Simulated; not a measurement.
Nudged elastic band run: ClH5Sn

Input:

```yaml
crystal:
  periodic: [false, false, false]
  atoms:
    - { symbol: Sn, position_ang: [0.428123, 0.0, -0.140503] }
    - { symbol: Cl, position_ang: [0.4074, 0.0, 2.227099] }
    - { symbol: H, position_ang: [2.07649, 0.0, -0.586263] }
    - { symbol: H, position_ang: [-0.382033, 1.422944, -0.621716] }
    - { symbol: H, position_ang: [-0.382033, -1.422944, -0.621716] }
    - { symbol: H, position_ang: [-3.166914, 0.0, 1.318085] }
    - { symbol: H, position_ang: [-2.536833, 0.0, 1.742817] }
basis:
  gaussian: { orbitals: def2-SVP }
hamiltonian:
  xc: r2scan
  dispersion: d4
neb:
  order_check: false
  images: 7
  f_tol: 0.05
  max_iterations: 49
  final_atoms:
    - { symbol: Sn, position_ang: [-0.36304495, -9.057e-05, -0.57370452] }
    - { symbol: Cl, position_ang: [-0.45341779, 0.00074939, 3.59829244] }
    - { symbol: H, position_ang: [1.11809222, -0.00049246, 0.27088791] }
    - { symbol: H, position_ang: [-0.50015671, 1.40081462, -1.54063979] }
    - { symbol: H, position_ang: [-0.50080693, -1.40042735, -1.54137843] }
    - { symbol: H, position_ang: [-1.65647265, -0.0006741, 0.5582929] }
    - { symbol: H, position_ang: [-1.19999319, 0.00012046, 2.5460525] }
  initial_path:
    images:
      - { positions_ang: [[0.428123, 0.0, -0.140503], [0.4074, 0.0, 2.227099], [2.07649, 0.0, -0.586263], [-0.382033, 1.422944, -0.621716], [-0.382033, -1.422944, -0.621716], [-3.166914, 0.0, 1.318085], [-2.536833, 0.0, 1.742817]] }
      - { positions_ang: [[0.32400912, 0.0, -0.10217178], [0.29125134, 0.0, 2.36331492], [1.97397069, 0.0, -0.57106218], [-0.48480509, 1.422158, -0.61299808], [-0.48480509, -1.422158, -0.61299808], [-2.86010556, 0.0, 1.14046896], [-2.31531541, 0.0, 1.71324923]] }
      - { positions_ang: [[0.21989524, 0.0, -0.06384056], [0.17510268, 0.0, 2.49953085], [1.87145137, 0.0, -0.55586136], [-0.58757718, 1.421372, -0.60428015], [-0.58757718, -1.421372, -0.60428015], [-2.55329712, 0.0, 0.96285292], [-2.09379781, 0.0, 1.68368146]] }
      - { positions_ang: [[0.11578136, 0.0, -0.02550934], [0.05895401, 0.0, 2.63574677], [1.76893206, 0.0, -0.54066053], [-0.69034927, 1.420586, -0.59556223], [-0.69034927, -1.420586, -0.59556223], [-2.24648868, 0.0, 0.78523688], [-1.87228022, 0.0, 1.65411368]] }
      - { positions_ang: [[0.01166748, 0.0, 0.01282189], [-0.05719465, 0.0, 2.7719627], [1.66641275, 0.0, -0.52545971], [-0.79312136, 1.4198, -0.58684431], [-0.79312136, -1.4198, -0.58684431], [-1.93968024, 0.0, 0.60762083], [-1.65076263, 0.0, 1.62454591]] }
      - { positions_ang: [[-0.08201063, -2.264e-05, -0.13380972], [-0.15625043, 0.00018735, 2.97854513], [1.52933262, -0.00012312, -0.32637281], [-0.7198802, 1.41505366, -0.82529318], [-0.72004275, -1.41495684, -0.82547784], [-1.86887834, -0.00016853, 0.59528885], [-1.53807027, 3.011e-05, 1.85492256]] }
      - { positions_ang: [[-0.17568874, -4.528e-05, -0.28044132], [-0.25530622, 0.0003747, 3.18512757], [1.39225248, -0.00024623, -0.1272859], [-0.64663903, 1.41030731, -1.06374205], [-0.64696414, -1.41011367, -1.06411137], [-1.79807644, -0.00033705, 0.58295687], [-1.42537791, 6.023e-05, 2.08529921]] }
      - { positions_ang: [[-0.26936684, -6.792e-05, -0.42707292], [-0.35436201, 0.00056205, 3.39171], [1.25517235, -0.00036935, 0.071801], [-0.57339787, 1.40556097, -1.30219092], [-0.57388554, -1.40527051, -1.3027449], [-1.72727454, -0.00050558, 0.57062488], [-1.31268555, 9.034e-05, 2.31567586]] }
      - { positions_ang: [[-0.36304495, -9.057e-05, -0.57370452], [-0.45341779, 0.00074939, 3.59829244], [1.11809222, -0.00049246, 0.27088791], [-0.50015671, 1.40081462, -1.54063979], [-0.50080693, -1.40042735, -1.54137843], [-1.65647265, -0.0006741, 0.5582929], [-1.19999319, 0.00012046, 2.5460525]] }
```

Command:

```bash
$ dft run input.yaml --threads 1 --pin off --max-ram 2048MiB --backend cpu --events-out ev --progress --plain --runs-dir out
```

Output, in part (warnings, iteration lines, the closing report on the highest movable image, with atoms numbered from 0):

```
NEB end point (image 0): max|allowed force component| = 9.860e-3 eV/Å (the criterion of neb.relax_end_points is 1.000e-2)
NEB end point (image 8): max|allowed force component| = 1.910e-3 eV/Å (the criterion of neb.relax_end_points is 1.000e-2)
NEB iter   1: max|band force component| = 3.780e0 eV/Å  barrier→ = 2.9213 eV  barrier← = 2.2282 eV  Δτ_max = 0.2000 Å  (228 SCF iters)
NEB iter   2: max|band force component| = 3.431e0 eV/Å  barrier→ = 2.3281 eV  barrier← = 1.6350 eV  Δτ_max = 0.1986 Å  (199 SCF iters)
NEB iter   3: max|band force component| = 1.163e0 eV/Å  barrier→ = 1.8154 eV  barrier← = 1.1223 eV  Δτ_max = 0.1988 Å  (186 SCF iters)
NEB iter   4: max|band force component| = 1.194e0 eV/Å  barrier→ = 1.7524 eV  barrier← = 1.0593 eV  Δτ_max = 0.1018 Å  (191 SCF iters)
NEB iter   5: max|band force component| = 6.561e-1 eV/Å  barrier→ = 1.7379 eV  barrier← = 1.0448 eV  CI = image 5  Δτ_max = 0.1472 Å  (191 SCF iters)
NEB iter   6: max|band force component| = 7.878e-1 eV/Å  barrier→ = 1.8630 eV  barrier← = 1.1698 eV  CI = image 5  Δτ_max = 0.0589 Å  (190 SCF iters)
NEB iter   7: max|band force component| = 1.537e-1 eV/Å  barrier→ = 1.8264 eV  barrier← = 1.1332 eV  CI = image 5  Δτ_max = 0.0276 Å  (186 SCF iters)
NEB iter   8: max|band force component| = 7.005e-2 eV/Å  barrier→ = 1.8253 eV  barrier← = 1.1322 eV  CI = image 5  Δτ_max = 0.0115 Å  (171 SCF iters)
NEB iter   9: max|band force component| = 6.952e-2 eV/Å  barrier→ = 1.8263 eV  barrier← = 1.1331 eV  CI = image 5  Δτ_max = 0.0085 Å  (162 SCF iters)
NEB iter  10: max|band force component| = 2.714e-2 eV/Å  barrier→ = 1.8262 eV  barrier← = 1.1331 eV  CI = image 5  Δτ_max = 0.0000 Å  (306 SCF iters)
Total energy: -18430.69548579 eV, -677.3155663288 hartree
Atom 0 at    -0.227457    -0.000016    -0.162491 Å, force     0.007075     0.000008    -0.000898 eV/Å
Atom 1 at    -0.097101     0.000180     2.677980 Å, force     0.006435     0.000026     0.009974 eV/Å
Atom 2 at     1.465193    -0.000146     0.075953 Å, force    -0.010631    -0.000011     0.000052 eV/Å
Atom 3 at    -0.715342     1.451612    -0.927974 Å, force    -0.000826    -0.001166    -0.000479 eV/Å
Atom 4 at    -0.715438    -1.451498    -0.928212 Å, force    -0.000836     0.001166    -0.000502 eV/Å
Atom 5 at    -1.890704    -0.000124     0.871394 Å, force     0.004539    -0.000011     0.000567 eV/Å
Atom 6 at    -1.374950    -0.000009     1.711154 Å, force    -0.005756    -0.000013    -0.008714 eV/Å
Dipole moment:    -0.082567    -0.000040    -0.635670 e Å
```

The forces met the threshold. A vibrational analysis at the climbing image gives 2 clearly imaginary modes (977i, 122i cm⁻¹): a point of higher order. A lower path may pass nearby, or the ends, which weren't checked, may share the extra mode. The orbitals stay closed-shell, which can raise the energy where a bond breaks towards radicals; this wasn't checked here.

Final band (atoms are numbered from 1 in the order of the input):

| image | path coordinate (Å) | energy (eV) | Sn1–Cl2 (Å) | H6–H7 (Å) | Sn1–H6 (Å) |
| --- | --- | --- | --- | --- | --- |
| 0 | 0.00 | 0.00 | 2.37 | 0.76 | 3.88 |
| 1 | 0.51 | 0.01 | 2.37 | 0.76 | 3.41 |
| 2 | 1.03 | 0.09 | 2.38 | 0.76 | 2.95 |
| 3 | 1.54 | 0.40 | 2.42 | 0.76 | 2.57 |
| 4 | 2.06 | 1.13 | 2.57 | 0.80 | 2.22 |
| 5 | 2.57 | 1.83 | 2.84 | 0.99 | 1.96 |
| 6 | 3.17 | 1.18 | 3.24 | 1.35 | 1.77 |
| 7 | 3.76 | 0.76 | 3.70 | 1.62 | 1.73 |
| 8 | 4.36 | 0.69 | 4.17 | 2.04 | 1.72 |

The run took 4.1 min on 1 thread of Arm Neoverse V2 (shared host), peak memory 0.12 GiB.
